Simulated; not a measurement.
Fl0.8+, 113.2 electrons, occupied as [He] 2s1.2 2p6 3s2 3p6 3d10 4s2 4p6 4d10 4f14 5s2 5p6 5d10 5f14 6s2 6p6 6d10 7s2 7p2 (fractional occupations, a model configuration). Method: scalar-relativistic Kohn-Sham, r2SCAN, spin-unpolarised, spherical densities, finite nucleus; meta-GGA in the generalised Kohn-Sham scheme; Fermi nuclear charge, rms radius 6.1 fm (estimated from 0.836 A^(1/3) + 0.57 fm); computed with a radial shooting solver on a logarithmic mesh with Libxc functionals.

Radial electron density D(r) = 4 pi r^2 rho(r):

r (bohr)   D(r) (e/bohr)
0.0008328          60.83
0.001147           81.68
0.001567           105.6
0.002158           132.2
0.002971           156.8
0.004092           173.7
0.005635           177.1
0.00776            166.3
0.0106             152.8
0.0146             157.3
0.02011            190.4
0.02769            221.0
0.03813            205.0
0.05251            180.6
0.07174            220.2
0.09879            233.8
0.136              171.5
0.1874             186.3
0.258              153.9
0.3553             80.83
0.4893             82.09
0.6685             54.76
0.9206             30.01
1.268              17.89
1.746              8.432
2.404              3.212
3.311              1.036
4.523             0.2615
6.229            0.03266
8.578           0.001352

D(r) has 5 maxima, at r = 0.00516, 0.0295, 0.0883, 0.205, 0.470 bohr, and minima at 0.0120, 0.0513, 0.149, 0.385 bohr, inside which lie 1.76, 9.45, 29.42, 61.87 electrons.

The run behind this took 0.18 s of wall time on one thread (processor not recorded).
